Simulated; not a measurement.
Values are calculated unless marked as measured or tabulated.
Isoelectronic series with 53 electrons, all held in the configuration [Kr] 4d10 5s2 5p5, which need not be the ground one along the series. Level of theory: scalar-relativistic Kohn-Sham, PBEsol, spin-polarised, spherical densities, finite nucleus; open shells are filled with parallel spins first (spin-orbit coupling, left out, can overturn this in heavy ions); Fermi nuclear charge, rms radius of each element as measured or else 0.836 A^(1/3) + 0.57 fm (a radial shooting solver on a logarithmic mesh with Libxc functionals). Total energies (hartree) and mean radii <r> (bohr):

| ion | E (hartree) | 5p down | 5p up | 5s down |
|---|---|---|---|---|
| I | -7113.19873 | 2.480 | 2.460 | 1.963 |
| Ba3+ | -8130.1339 | 1.832 | 1.828 | 1.601 |
| Pr6+ | -9225.3594 | 1.512 | 1.510 | 1.367 |
| Sm9+ | -10400.0786 | 1.304 | 1.303 | 1.199 |
| Tb12+ | -11655.9028 | 1.153 | 1.152 | 1.072 |
| Er15+ | -12994.4760 | 1.036 | 1.036 | 0.9699 |
| Lu18+ | -14417.8732 | 0.9426 | 0.9425 | 0.8863 |
| W21+ | -15928.3919 | 0.8655 | 0.8654 | 0.8160 |
| Ir24+ | -17528.4350 | 0.8005 | 0.8004 | 0.7560 |
| Hg27+ | -19220.7763 | 0.7448 | 0.7448 | 0.7039 |
| Bi30+ | -21008.5463 | 0.6965 | 0.6965 | 0.6581 |
| Rn33+ | -22894.9284 | 0.6540 | 0.6540 | 0.6175 |
| Ac36+ | -24884.5496 | 0.6164 | 0.6164 | 0.5811 |
| U39+ | -26980.5682 | 0.5828 | 0.5828 | 0.5483 |
| Am42+ | -29189.1434 | 0.5526 | 0.5526 | 0.5185 |
| Cf45+ | -31516.2706 | 0.5252 | 0.5252 | 0.4912 |
| Md48+ | -33966.9271 | 0.5002 | 0.5003 | 0.4661 |
| Rf51+ | -36548.9257 | 0.4774 | 0.4774 | 0.4429 |
| Bh54+ | -39271.5188 | 0.4565 | 0.4565 | 0.4213 |
| Ds57+ | -42142.7325 | 0.4371 | 0.4371 | 0.4012 |
| Lv63+ | -48383.7070 | 0.4026 | 0.4026 | 0.3645 |

Run times: 21 timed runs behind this needed 0.26 to 0.34 s of wall time each (median 0.31 s), on one thread (processor not recorded).
